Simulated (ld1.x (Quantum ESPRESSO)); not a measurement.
Logarithmic derivatives: Te (Z = 52), PAW

tellurium (Te), PAW, made with ld1.x (Quantum ESPRESSO) 7.5 (PBEsol, scalar-relativistic). Core [Ar] 3d10, reference 4s2 4p6 4d10 5s2 5p2 (charge +2). Waves: 4s (bound): rcut 1.35, rcutus 1.50 bohr; 5s (bound): rcut 1.35, rcutus 1.50 bohr; 4p (bound): rcut 1.05, rcutus 1.15 bohr; 5p (bound): rcut 1.05, rcutus 1.15 bohr; 4d (bound): rcut 0.80, rcutus 0.90 bohr; 4d channel at -0.8 Ry: rcut 0.80, rcutus 0.90 bohr. Local part: all-electron potential smoothed inside 0.70 bohr (lloc = -1). Core correction: Bessel-smoothed model core, default radius (core density twice the valence density). Augmentation charge: PSQ, radius 0.65 bohr.

The phase is arctan(r·u′/u) with u = r·R(r), unwrapped; energies in Ry, scanned from -15 to 5 Ry. A pole is an energy at which the radial function vanishes at the test radius. The pseudo phase is shifted by a multiple of π to meet the all-electron one at the reference energy, and phase errors are pseudo minus all-electron; the curves can meet again beyond the range given. Levels narrower than the energy grid can be missing from the lists of poles.

Q: For each channel, where are the poles, and over which energies does the pseudopotential scatter like the atom?

A:

| channel | radius (bohr) | reference energy (Ry) | poles, all-electron | poles, pseudo | unbroken range about the reference energy with phases within 0.05 rad | phase error 1 Ry above the reference energy (rad) |
| --- | --- | --- | --- | --- | --- | --- |
| s | 1.66 | -2.41 | -13.34 | -13.34 | the whole range | +0.010 |
| p | 1.66 | -1.64 | -9.53 | -9.53 | the whole range | -0.000 |
| d | 1.66 | -4.48 | -3.70 | -3.70 | the whole range | +0.000 |

The ghost test of this file was not conclusive. Its overlap operator is not positive definite in a basis up to 400 Ry (lowest eigenvalue s -0.03), so the file is unfit for use: the generalised eigenproblem breaks down once the basis is large enough, and its test numbers describe a broken file.

Phases in the p channel:

```csv
E (Ry),all-electron,pseudo
-15.00,1.379,1.379
-14.04,1.366,1.366
-13.08,1.349,1.349
-12.12,1.321,1.321
-11.16,1.257,1.257
-10.20,0.545,0.545
-9.24,-1.649,-1.648
-8.28,-1.742,-1.742
-7.32,-1.786,-1.786
-6.36,-1.823,-1.823
-5.40,-1.864,-1.864
-4.44,-1.914,-1.914
-3.48,-1.986,-1.986
-2.52,-2.097,-2.097
-1.56,-2.299,-2.299
-0.60,-2.716,-2.717
0.36,-3.449,-3.450
1.32,-4.031,-4.032
2.28,-4.312,-4.313
3.24,-4.457,-4.458
4.20,-4.544,-4.545
```

Cost: the run behind this took 1.7 s of wall time on one thread (processor not recorded).
